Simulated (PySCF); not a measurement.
# Two-dimensional NMR puzzle

Compound of formula C₆H₇BrNPS. Correlations simulated from computed shifts and the bond graph:

HSQC (one-bond C–H):
```csv
δH,δC
9.87,189.6
2.97,31.2
2.34,21.0
```

HMBC (two and three bonds, from the bond graph):
```csv
δH,δC
9.87,"197.2, 175.6"
2.97,"197.2, 145.7"
2.34,145.7
```

Carbons without hydrogens: δ 197.2, 175.6, 145.7.

[PySCF 2.14: GIAO PBE0/pcSseg-1 shieldings; PBE0-D3(BJ)/def2-SVP geometry; one computed conformer; in vacuum; non-relativistic; fast rotation and ring inversion assumed for equivalent nuclei]

δ = σ(ref) − σ, references computed at the same level: ¹H (σ = 31.27 ppm) and ¹³C (σ = 184.41 ppm) vs TMS.

Exchangeable hydrogens are left out of these lists.

Assemble the structure.

Answers

`CSc1c(Br)ncpc1C`.

Mapped SMILES: `[CH3:1][S:2][c:3]1[c:4]([Br:5])[n:6][cH:7][p:8][c:9]1[CH3:10]`. Each H is labelled by its parent atom.

- δC 197.2 is C9, a substituted aromatic carbon.
- δC 189.6 is C7, an aromatic CH next to a ring nitrogen (δH 9.87).
- δC 175.6 is C4, an aromatic carbon bearing bromine.
- δC 145.7 is C3, an aromatic carbon bearing sulfur.
- δC 31.2 is C10, a methyl carbon on an aromatic ring (δH 2.97).
- δC 21.0 is C1, a methyl carbon bonded to S (δH 2.34).
- HMBC from δH 9.87 reaches the proton-free carbons C9, C4.
- HMBC from δH 2.97 reaches the proton-free carbons C9, C3.
- HMBC from δH 2.34 reaches the proton-free carbon C3.

This is the structure that produced the data.

The calculation has no spin–orbit term, so carbons bonded to Br come out too deshielded (the heavy-atom effect is absent). Shifts are as computed. Against solution values, carbons near 30 ppm lie about +2 ppm off and those near 130 ppm about +5 ppm; carbons on S a further +3 ppm, Br a further +13 ppm. Of 1211 compounds with measured shifts, 218 miss one by over three times the rms of a fit or turn the order of signals round; such compounds aren't used in these exercises.

Time and hardware: the PBE0/pcSseg-1 NMR shielding run behind this (17 atoms in its input) took 1.9 min on one thread of Arm Neoverse N1, with a peak memory of 1.1 GiB. The host was shared with other jobs, which can slow a run.
